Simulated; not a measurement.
`CC1=CC(C)=[O+][Zn-]([Cl])[O]1` → 5 C• + Cl• + 7 H• + 2 O• + Zn (atom)  (atomization)

Isolated molecules relaxed with PBE0-D4/def2-TZVP; ΔE leaves out vibrations. CCSD(T)/CBS is the MP2 limit (def2-TZVPP, def2-QZVPP) plus CCSD(T) − MP2 in def2-TZVPP, frozen cores. This one scheme is used for every species, atoms too. For atomizations the MP2-based limit and the directly extrapolated one differ by several kJ/mol either way, and by 10 to 25 for some Ge, Se and Sn compounds, so smaller differences from it don't rank the levels. DFT in def2-TZVPP. No spin–orbit coupling; open shells (•) take unrestricted orbitals. Spin–orbit coupling would lower the free atoms: a little for C, Cl, O. Scalar relativity is left out up to krypton.

`CC1=CC(C)=[O+][Zn-]([Cl])[O]1`:

```xyz
16

C    -0.953    0.709   -2.333
C    -0.242    0.004   -1.221
C    -0.339    0.505    0.080
C     0.267   -0.042    1.215
C     0.065    0.615    2.544
O     0.999   -1.082    1.236
Zn    1.413   -2.108   -0.335
Cl    2.584   -3.852   -0.613
O     0.413   -1.028   -1.571
H    -1.641    0.010   -2.814
H    -0.222    1.007   -3.089
H    -1.501    1.585   -1.991
H    -0.935    1.395    0.222
H    -0.565    1.501    2.482
H    -0.383   -0.105    3.232
H     1.039    0.887    2.957
```

| level | ΔE (kcal/mol) |
| --- | --- |
| LDA (SPW92) | 1852.9 |
| CCSD(T)/def2-SVP | 1525.5 |
| CCSD(T)/def2-TZVPP | 1549.1 |
| HF/CBS(def2) | 1163.4 |

Question: What does CCSD(T)/CBS give? (Best estimate.)

Answer: Computed: +1591.2 kcal/mol. The listed levels differ from it by 261.7, -65.7, -42.1, -427.8 kcal/mol.

Largest T1 diagnostic among the species: 0.017.

From r2SCAN to r2SCAN0 (25 % exact exchange), in def2-TZVPP and without D4, ΔE moves by −30.4 kcal/mol: exact exchange takes away binding that semilocal exchange gives to molecules. The D4 term adds +16.2 kcal/mol with B3LYP and +8.7 kcal/mol with PBE0; it sums over pairs of atoms, weighted by their polarisabilities, and B3LYP, whose exchange is more repulsive, gets the larger term. Leaving LDA and LC-ωPBE aside and taking each functional with its dispersion term where it has one, the values, not all of them listed here, spread over 107.1 kcal/mol, from BHLYP-D4 to PBE-D4. LDA lies +220.7 kcal/mol from PBE without D4, its usual overbinding.

B3LYP here is the variant with VWN-RPA as its local correlation; programs differ in this.

Wall-clock times of runs on species here (16 atoms): LC-wPBE/def2-TZVPP single point, 3.8 s; PBE-D4/def2-TZVPP single point, 3.9 s; PBE0-D4/def2-TZVPP single point, 4.2 s; BHLYP-D4/def2-TZVPP single point, 7.5 s; PBE0-D4/def2-TZVP relaxation, 62 s; PBE0-D4/def2-TZVP vibrational analysis, 3.4 min. They ran on one NVIDIA H100 GPU, with 4 threads of AMD EPYC 7R13. The hosts and some GPUs were shared, so the times are rough. The program was a development build.
